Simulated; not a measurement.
Several settings on one geometry of Hf(C5H4Me)Me3 (C₉H₁₆Hf) (that of the charge 0 singlet, r2SCAN-D4/def2-SVP). The program on 2 threads of AMD EPYC 7R13 on a shared host and a share (18 GiB) of an NVIDIA H100 80GB HBM3; times are rough.

```xyz
26

Hf   -0.1470    0.3522   -0.6402
C     0.3195   -0.7661    1.6080
C     0.9010   -2.1466    1.6483
C     1.0505    0.4570    1.5947
C     0.1205    1.5342    1.5842
C    -1.1865    0.9860    1.5830
C    -1.0642   -0.4330    1.5935
H     0.2080   -2.8886    1.2246
H     1.1105   -2.4463    2.6896
H     1.8511   -2.2050    1.0948
H     2.1375    0.5468    1.5955
H     0.3693    2.5961    1.5530
H    -2.1188    1.5513    1.5578
H    -1.8872   -1.1491    1.5893
C     1.9038    0.3342   -1.5174
H     2.5357   -0.5243   -1.2241
H     2.4868    1.2503   -1.3065
H     1.7809    0.2791   -2.6191
C    -1.1667    2.1029   -1.5695
H    -1.0206    2.0280   -2.6671
H    -0.7801    3.0913   -1.2604
H    -2.2591    2.1149   -1.3943
C    -1.1540   -1.4296   -1.5266
H    -2.2374   -1.4990   -1.3163
H    -0.7066   -2.4017   -1.2474
H    -1.0470   -1.3350   -2.6276
```

Totals from different functionals, basis sets or treatments of relativity can't be compared as stabilities.

In the def2 sets Hf takes a core potential; there is no spin–orbit coupling.

The spins typed aren't always the lowest for that charge.

(1) Give the basis size and estimate the energy, ⟨S²⟩, dipole and time of these runs.

```
run                       method  charge    state                                                                        further keys
  1           RKS ωB97/def2-SVPD       0  singlet  nuclear_model: gaussian; scf: {omitted_lower_state_checks: [starts]}; forces asked
  2    RKS PBE0-D3(BJ)/def2-SVPD       0  singlet                                                                        forces asked
  3          UKS B3LYP5/def2-SVP      -1  doublet                           scf: {omitted_lower_state_checks: [starts]}; forces asked
  4  RKS CAM-B3LYP-D4/def2-mTZVP       0  singlet                                                        accuracy: high; forces asked
```

Answers

(1) 
```
run  functions  energy (Eh)  ⟨S²⟩  dipole (D)  wall time
  1        343    -400.3208     –        1.45       21 s
  2        343    -399.9729     –        1.44       16 s
  3        238    -400.0492  0.75           –       38 s
  4        255    -400.4698     –        1.54       32 s
```

The highest occupied level of an anion often lies above zero with these methods, and sets without diffuse functions describe the outer electron poorly.
